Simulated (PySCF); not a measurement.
Isomers of C3H4ClN3 and their computed core-level spectra.

Level of theory: delta-SCF UKS SCAN, pcX-2 on the ionised atom, pcseg-1 elsewhere, spin-free X2C in PySCF 2.14.0. Geometries: GFN2-xTB; isolated species, one conformer each.

Line lists (1s up to Mg, 2p3/2 beyond; areas count atoms within a level, one atom standing for each set equivalent by bonding):
1. C 1s: 291.29 (area 1), 292.78 (area 1), 293.07 (area 1) eV; N 1s: 405.49 (area 1), 406.21 (area 1), 407.62 (area 1) eV; Cl 2p3/2: 207.33 eV
2. C 1s: 292.28 (area 1), 293.08 (area 1), 293.49 (area 1) eV; N 1s: 405.20 (area 1), 405.23 (area 1), 407.37 (area 1) eV; Cl 2p3/2: 207.22 eV
3. C 1s: 291.41 (area 1), 292.58 (area 1), 292.68 (area 1) eV; N 1s: 405.79 (area 1), 405.90 (area 1), 408.11 (area 1) eV; Cl 2p3/2: 206.76 eV

Structures:
A. `CN1N=CC(Cl)=N1`
B. `CN1N=NC=C1Cl`
C. `Clc1n(cnn1)C`

Which list belongs to which compound?

- 1 = B: another candidate has the same counts of sites, so positions decide. C 1s: 291.29 aromatic CH next to a ring nitrogen, 292.78 N-methyl carbon, 293.07 aromatic C–Cl carbon; N 1s: 405.49 pyridine-type nitrogen, 406.21 pyridine-type nitrogen, 407.62 pyrrole-type nitrogen; Cl 2p3/2: 207.33 aryl chlorine.
- 2 = C: another candidate has the same counts of sites, so positions decide. C 1s: 292.28 aromatic CH next to a ring nitrogen, 293.08 N-methyl carbon, 293.49 aromatic C–Cl carbon; N 1s: 405.20 pyridine-type nitrogen, 405.23 pyridine-type nitrogen, 407.37 pyrrole-type nitrogen; Cl 2p3/2: 207.22 aryl chlorine.
- 3 = A: another candidate has the same counts of sites, so positions decide. C 1s: 291.41 aromatic CH next to a ring nitrogen, 292.58 N-methyl carbon, 292.68 aromatic C–Cl carbon; N 1s: 405.79 pyridine-type nitrogen, 405.90 pyridine-type nitrogen, 408.11 pyrrole-type nitrogen; Cl 2p3/2: 206.76 aryl chlorine.

2p3/2 and 2p1/2 are the ΔSCF energy of one spin-free 2p hole plus the eigenvalues of a spin–orbit and ligand-field matrix of the shell.

Timing: 3 timed runs behind this (inputs of 11 atoms) needed 65 s to 3.4 min of wall time each, on one thread of Arm Neoverse V1 or Arm Neoverse V2 (where recorded). Some hosts were shared with other jobs.
